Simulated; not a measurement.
A set of 12 reactions (hydrolysis), with CCSD(T)/CBS values in kJ/mol:

```csv
reaction,ΔE
`[SiH3][CH2][InH][SiH3]` + H₂O → `[OH][InH][CH2][SiH3]` + SiH₄,-13.0
`B[Si](C)(O)F` + H₂O → `B[Si](O)(O)F` + CH₄,-118.4
`C[SiH2][CH2][SbH2]` + H₂O → `O[SiH2][CH2][SbH2]` + CH₄,-98.6
`C[NH][Zr]([Cl])([NH]C)[NH]C` + H₂O → `C[NH][Zr]([OH])([NH]C)[NH]C` + HCl,61.6
`C/C=C(\C)Cl` + H₂O → `C/C=C(\O)Cl` + CH₄,31.4
`O=C=NC[SiH3]` + H₂O → `O=C=NCO` + SiH₄,57.3
`[SiH3]O[SiH2][GaH2]` + H₂O → `[OH][GaH2]` + `[SiH3]O[SiH3]`,-59.0
`C[CH](C)[Zn][NH2]` + H₂O → `C[CH](C)[Zn][OH]` + NH₃,-30.9
`C#C[S][GaH][F]` + H₂O → `[OH][GaH][F]` + `C#CS`,31.2
`F/C=N\C[SeH]` + H₂O → `OC/N=C\F` + H₂Se,30.6
`NC1CCCCC1` + H₂O → `OC1CCCCC1` + NH₃,2.7
`[OH][Sc]([F])[O][SiH3]` + H₂O → `[OH][Sc]([OH])[F]` + `O[SiH3]`,31.3
```

Gas-phase electronic energies from the program, PBE0-D4/def2-TZVP geometries. CCSD(T)/CBS adds triple-zeta CCSD(T) − MP2 to the extrapolated MP2 energy (def2 sets, frozen cores). This one scheme is used for every species. Double bonds are as drawn, so ΔE can hold a change between cis and trans. Functionals use def2-TZVPP. B3LYP here is the variant with VWN-RPA as its local correlation; programs differ in this. def2 core potentials past Kr. For Ga, In, Sb, Sc, Se, Zr outer-core shells are correlated without core-valence functions, which leaves a few kJ/mol of doubt a bond. Scalar relativity is left out up to krypton. Each species was taken in one conformer, which may not be the lowest.

Give the mean, mean absolute and largest difference (level minus CCSD(T)/CBS, kJ/mol) for: PBE-D4, r2SCAN-D4, B3LYP-D4, ωB97X-V, ωB97M-V, PBE, PBE0, MP2/def2-TZVPP, SCS-MP2/def2-TZVPP, CCSD(T)/def2-TZVPP, HF/def2-QZVPP, MP2/def2-QZVPP, SCS-MP2/def2-QZVPP, MP2/CBS(def2). (Best estimate.)

Computed: 
```json
{"level": "PBE-D4", "mean": "-0.6", "mean absolute": "7.1", "largest": "-16.8"}
{"level": "r2SCAN-D4", "mean": "-5.6", "mean absolute": "5.9", "largest": "-18.3"}
{"level": "B3LYP-D4", "mean": "-5.6", "mean absolute": "5.6", "largest": "-13.6"}
{"level": "ωB97X-V", "mean": "-7.1", "mean absolute": "7.1", "largest": "-13.9"}
{"level": "ωB97M-V", "mean": "-5.2", "mean absolute": "5.4", "largest": "-11.4"}
{"level": "PBE", "mean": "-4.1", "mean absolute": "7.4", "largest": "-19.9"}
{"level": "PBE0", "mean": "-2.4", "mean absolute": "6.1", "largest": "-14.4"}
{"level": "MP2/def2-TZVPP", "mean": "-1.2", "mean absolute": "3.2", "largest": "-12.0"}
{"level": "SCS-MP2/def2-TZVPP", "mean": "-5.8", "mean absolute": "5.8", "largest": "-20.5"}
{"level": "CCSD(T)/def2-TZVPP", "mean": "-3.2", "mean absolute": "3.4", "largest": "-8.3"}
{"level": "HF/def2-QZVPP", "mean": "-15.8", "mean absolute": "15.8", "largest": "-44.3"}
{"level": "MP2/def2-QZVPP", "mean": "0.6", "mean absolute": "3.5", "largest": "-9.5"}
{"level": "SCS-MP2/def2-QZVPP", "mean": "-4.0", "mean absolute": "4.3", "largest": "-18.5"}
{"level": "MP2/CBS(def2)", "mean": "2.0", "mean absolute": "4.0", "largest": "10.4"}
```

The largest T1 diagnostic in the set is 0.016, for `[OH][Sc]([OH])[F]` (customary mark 0.02).

CCSD(T)/CBS is a level of theory with its own doubt, and the functionals carry their triple-zeta basis error, so these figures describe this set and don't rank the functionals.

Wall times of runs on species here (2 to 21 atoms): PBE-D4/def2-TZVPP single point (33 runs), 0.25 to 14 s each on 2 to 5 threads, plus one NVIDIA H100 GPU for 4 of the runs; r2SCAN-D4/def2-TZVPP single point (33 runs), 0.45 to 18 s each on 2 to 5 threads, plus one NVIDIA H100 GPU for 4 of the runs; CCSD(T)/def2-QZVPP single point (8 runs), 0.95 s to 2.2 min each on 2 threads, plus one NVIDIA H100 GPU for one of the runs; wB97M-V/def2-TZVPP single point (33 runs), 0.55 to 21 s each on 2 to 5 threads, plus one NVIDIA H100 GPU for 4 of the runs; PBE0-D4/def2-TZVP relaxation (33 runs), 0.65 s to 3.2 min each on 2 to 5 threads, plus one NVIDIA H100 GPU for 4 of the runs; PBE0-D4/def2-TZVP vibrational analysis (28 runs), 0.8 s to 5.4 min each on 2 to 4 threads. They ran on various AMD EPYC, Arm Neoverse and Intel Xeon processors (where recorded). Some hosts and some GPUs were shared, so the times are rough. The program was a development build.
